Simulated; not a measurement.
Consider the formal exchange of groups at the Se–C bond: `B[Se]CC` + `C=O` → `B[Se]C=O` + `CC`.

Program: an electronic-structure code. Geometries: PBE0-D4/def2-TZVP. ΔE: electronic, gas phase. CCSD(T)/CBS is the MP2 limit (def2-TZVPP, def2-QZVPP) plus CCSD(T) − MP2 in def2-TZVPP, frozen cores. This one scheme is used for every species. DFT in def2-TZVPP. For Se outer-core shells are correlated without core-valence functions, which leaves a few kJ/mol of doubt a bond. Scalar relativity is left out up to krypton. Each species was taken in one conformer, which may not be the lowest.

`B[Se]CC`:

Z-matrix (Å, degrees):
```
C
Se 1 1.963
C 1 1.512 2 112.7
H 1 1.091 2 105.3 3 121.9
H 1 1.090 2 106.6 3 -123.3
B 2 1.886 1 101.6 3 81.9
H 3 1.092 1 111.4 2 58.1
H 3 1.094 1 110.3 2 178.0
H 3 1.092 1 111.0 2 -62.2
H 6 1.194 2 120.3 1 1.3
H 6 1.192 2 116.8 1 -179.0
```

`C=O`:

Cartesian coordinates in Å:
```
C -0.001 0.005 -0.001
O 0.285 -1.106 0.335
H 0.452 0.484 -0.893
H -0.735 0.618 0.559
```

`B[Se]C=O`:

```xyz
7

B     0.409    0.320   -1.327
Se    0.668    1.056    0.404
C    -0.387   -0.278    1.377
O    -0.544   -0.263    2.550
H     0.915    0.866   -2.255
H    -0.254   -0.667   -1.436
H    -0.808   -1.035    0.688
```

`CC`:

Z-matrix (Å, degrees):
```
C
C 1 1.519
H 1 1.093 2 111.4
H 1 1.093 2 111.4 3 120.0
H 1 1.093 2 111.4 3 -120.0
H 2 1.093 1 111.4 3 180.0
H 2 1.093 1 111.4 3 -60.0
H 2 1.093 1 111.4 3 60.0
```

```csv
species,r2SCAN-D4 energy (Eh)
`B[Se]CC`,-2506.79341
`C=O`,-114.48650
`B[Se]C=O`,-2541.49912
`CC`,-79.80085
```

(1) Work out ΔE.

Largest T1 diagnostic among the species: 0.016.

## Answers

(1) ΔE = (-2541.49912) + (-79.80085) − (-2506.79341) − (-114.48650) = -0.02006 Eh = -52.7 kJ/mol. CCSD(T)/CBS gives -33.9 kJ/mol.

From PBE to PBE0 (25 % exact exchange), in def2-TZVPP and without D4, ΔE moves by +7.8 kJ/mol. The D4 term adds +4.3 kJ/mol with B3LYP and +2.5 kJ/mol with PBE0; it sums over pairs of atoms, weighted by their polarisabilities, and B3LYP, whose exchange is more repulsive, gets the larger term.

B3LYP here is the variant with VWN-RPA as its local correlation; programs differ in this.

Wall-clock times of runs on species here (4 to 11 atoms): PBE0-D4/def2-TZVPP single point (4 runs), 0.35 to 4.1 s each on 2 to 4 threads; r2SCAN-D4/def2-TZVPP single point (4 runs), 0.75 to 7.5 s each on 2 to 4 threads; PBE0-D4/def2-TZVP vibrational analysis (3 runs), 4 s to 2.1 min each on 2 threads; PBE0-D4/def2-TZVP relaxation (4 runs), 2.7 s to 1.9 min each on 2 to 4 threads; CCSD(T)/def2-TZVPP single point (4 runs), 1 s to 2.3 min each on 2 to 4 threads; CCSD(T)/def2-QZVPP single point (2 runs), 7 s to 4.8 min each on 2 threads. They ran on Arm Neoverse V1 or Arm Neoverse V2 (where recorded). Some hosts were shared, and the program was a development build.
